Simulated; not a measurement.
Computed with an electronic-structure code on PBE0-D4/def2-TZVP structures; ΔE is electronic, products minus reactants. CBS: MP2 limit from def2 TZ/QZ plus the TZ coupled-cluster correction, frozen cores. Functionals use def2-TZVPP. B3LYP here is the variant with VWN-RPA as its local correlation; programs differ in this. Each species was taken in one conformer, which may not be the lowest.

Consider the ligand exchange at the Si–C bond: `BC([SiH3])[SiH2]F` + `BNC` → `BN(C)[SiH2]F` + `BC[SiH3]`.

```
             level  ΔE (kJ/mol)  difference from CCSD(T)/CBS
            PBE-D4        -22.0                          9.2
         r2SCAN-D4        -28.1                          3.1
           PBE0-D4        -24.1                          7.1
          B3LYP-D4        -32.4                         -1.2
           ωB97X-V        -30.2                          1.0
           ωB97M-V        -29.3                          1.9
            B2PLYP        -34.7                         -3.5
               PBE        -23.3                          7.9
            r2SCAN        -28.4                          2.8
              PBE0        -25.4                          5.8
             B3LYP        -34.6                         -3.4
     HF/def2-TZVPP        -44.1                        -12.9
    MP2/def2-TZVPP        -32.8                         -1.6
SCS-MP2/def2-TZVPP        -35.3                         -4.1
   CCSD/def2-TZVPP        -33.7                         -2.5
CCSD(T)/def2-TZVPP        -32.0                         -0.8
     HF/def2-QZVPP        -44.8                        -13.6
    MP2/def2-QZVPP        -32.6                         -1.4
SCS-MP2/def2-QZVPP        -35.1                         -3.9
      HF/CBS(def2)        -44.9                        -13.7
     MP2/CBS(def2)        -32.0                         -0.8
    CCSD/CBS(def2)        -32.9                         -1.7
       CCSD(T)/CBS        -31.2                            0
```

Largest T1 diagnostic among the species: 0.012.

In def2-TZVPP, CCSD(T) changes the Hartree–Fock value by +12.0 kJ/mol (the triples alone add +1.7 kJ/mol) and MP2 changes it by +11.3 kJ/mol.

CCSD(T)/CBS has its own doubt, a few kJ/mol and more with outer-core shells, so smaller differences from it don't rank the levels.

Wall times of runs on species here (9 to 13 atoms): PBE-D4/def2-TZVPP single point (4 runs), 0.9 to 3.7 s each; B3LYP-D4/def2-TZVPP single point (4 runs), 1.1 to 7.5 s each; wB97X-V/def2-TZVPP single point (4 runs), 2.5 to 11 s each; wB97M-V/def2-TZVPP single point (4 runs), 3 to 16 s each; PBE0-D4/def2-TZVP relaxation (4 runs), 4.7 to 60 s each; CCSD(T)/def2-TZVPP single point (4 runs), 10 s to 4.4 min each. They ran on 2 to 4 threads of Arm Neoverse V1 or Arm Neoverse V2. The hosts were shared, and the program was a development build.
